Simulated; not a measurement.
Reaction (ligand exchange at a Zn–C bond): `C[CH](C)[Zn][Cl]` + dimethylamine → `C[N](C)[Zn][Cl]` + propane

Computed with an electronic-structure code on PBE0-D4/def2-TZVP structures; ΔE is electronic, products minus reactants. CBS: MP2 limit from def2 TZ/QZ plus the TZ coupled-cluster correction, frozen cores. DFT in def2-TZVPP. Scalar relativity is left out up to krypton. One conformer a species, not always the lowest.

CCSD(T)/CBS gives -31.4 kJ/mol.

(1) Another level gave -25.8 kJ/mol. Which?
A. HF/def2-TZVPP
B. BLYP/def2-TZVPP
C. revPBE/def2-TZVPP
D. CCSD/def2-TZVPP

Largest T1 diagnostic among the species: 0.014.

## Answers

(1) B. BLYP -25.8, CCSD/def2-TZVPP -32.9, revPBE -21.6, HF/def2-TZVPP -40.2 kJ/mol.

In def2-TZVPP, CCSD(T) changes the Hartree–Fock value by +8.7 kJ/mol (the triples alone add +1.4 kJ/mol) and MP2 changes it by +8.5 kJ/mol. From BLYP to BHLYP (50 % exact exchange), in def2-TZVPP and without D4, ΔE moves by −7.1 kJ/mol.

CCSD(T)/CBS has its own doubt, a few kJ/mol, so smaller differences from it don't rank the levels.

Wall times of runs on species here: PBE0-D4/def2-TZVP vibrational analysis (4 runs), 67 s to 3.1 min each. They ran on 2 to 8 threads of Arm Neoverse V2 or Intel Xeon Platinum 8488C (where recorded). Some shared hosts; development build.
